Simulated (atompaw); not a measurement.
Os (Z = 76) PAW (atompaw): all-electron and pseudo phase curves

- Element: osmium
- Generator: atompaw 4.2.0.5
- Type: PAW
- Functional: PBE
- Relativity: scalar-relativistic
- Frozen core: [Xe]
- Valence charge: 22
- Reference configuration: 4f14 5d6 6s2 6p0
- Partial waves: 6s (bound): rc 3.00 bohr; 6s channel at 0.9 Ry: rc 3.00 bohr; 6p (bound, empty): rc 3.00 bohr; 6p channel at 0.2 Ry: rc 3.00 bohr; 5d (bound): rc 2.35 bohr; 5d channel at -0.1 Ry: rc 2.35 bohr; 4f (bound): rc 0.95 bohr; 4f channel at 0.9 Ry: rc 0.95 bohr
- Local potential: bessel scheme, radius 2.50 bohr
- Core correction: smooth core density matched at 2.55 bohr
- Augmentation charge: besselshape compensation charge, radius 2.65 bohr; PAW radius 3.00 bohr; waves and projectors: custom polynom vanderbiltortho

The phase is arctan(r·u′/u) with u = r·R(r), unwrapped; energies in Ry, scanned from -6 to 5 Ry. A pole is an energy at which the radial function vanishes at the test radius. The pseudo phase is shifted by a multiple of π to meet the all-electron one at the reference energy, and phase errors are pseudo minus all-electron; the curves can meet again beyond the range given. Levels narrower than the energy grid can be missing from the lists of poles.

```tsv
channel	radius (bohr)	reference energy (Ry)	poles, all-electron	poles, pseudo	unbroken range about the reference energy with phases within 0.05 rad	phase error 1 Ry above the reference energy (rad)
s	3.01	-0.45	0.76	0.76, 4.11	below 2.9	-0.000
p	3.01	-0.09	-3.74, 2.05	1.82, 2.73	-3.6 to 1.9	-0.001
d	3.01	-0.46	-0.23, 4.33	-0.23, 4.60	the whole range	+0.000
f	3.01	-3.82	-3.82, 2.86	-3.82, 2.92	below 4.0	+0.000
```

Phases in the s channel:

```json
{"E (Ry)": "-6.00", "all-electron": "1.426", "pseudo": "1.425"}
{"E (Ry)": "-5.52", "all-electron": "1.418", "pseudo": "1.418"}
{"E (Ry)": "-5.04", "all-electron": "1.409", "pseudo": "1.409"}
{"E (Ry)": "-4.56", "all-electron": "1.399", "pseudo": "1.399"}
{"E (Ry)": "-4.08", "all-electron": "1.386", "pseudo": "1.386"}
{"E (Ry)": "-3.60", "all-electron": "1.371", "pseudo": "1.370"}
{"E (Ry)": "-3.12", "all-electron": "1.349", "pseudo": "1.349"}
{"E (Ry)": "-2.64", "all-electron": "1.320", "pseudo": "1.320"}
{"E (Ry)": "-2.16", "all-electron": "1.276", "pseudo": "1.275"}
{"E (Ry)": "-1.68", "all-electron": "1.197", "pseudo": "1.196"}
{"E (Ry)": "-1.20", "all-electron": "1.013", "pseudo": "1.013"}
{"E (Ry)": "-0.72", "all-electron": "0.271", "pseudo": "0.271"}
{"E (Ry)": "-0.24", "all-electron": "-1.097", "pseudo": "-1.097"}
{"E (Ry)": "0.24", "all-electron": "-1.438", "pseudo": "-1.438"}
{"E (Ry)": "0.72", "all-electron": "-1.563", "pseudo": "-1.563"}
{"E (Ry)": "1.20", "all-electron": "-1.638", "pseudo": "-1.638"}
{"E (Ry)": "1.68", "all-electron": "-1.702", "pseudo": "-1.703"}
{"E (Ry)": "2.16", "all-electron": "-1.776", "pseudo": "-1.778"}
{"E (Ry)": "2.64", "all-electron": "-1.888", "pseudo": "-1.904"}
{"E (Ry)": "3.12", "all-electron": "-2.133", "pseudo": "-2.275"}
{"E (Ry)": "3.60", "all-electron": "-2.959", "pseudo": "-3.999"}
{"E (Ry)": "4.08", "all-electron": "-4.062", "pseudo": "-4.686"}
{"E (Ry)": "4.56", "all-electron": "-4.396", "pseudo": "-5.399"}
```

Time and hardware: the atompaw run behind this took 12 s on one thread (processor not recorded).
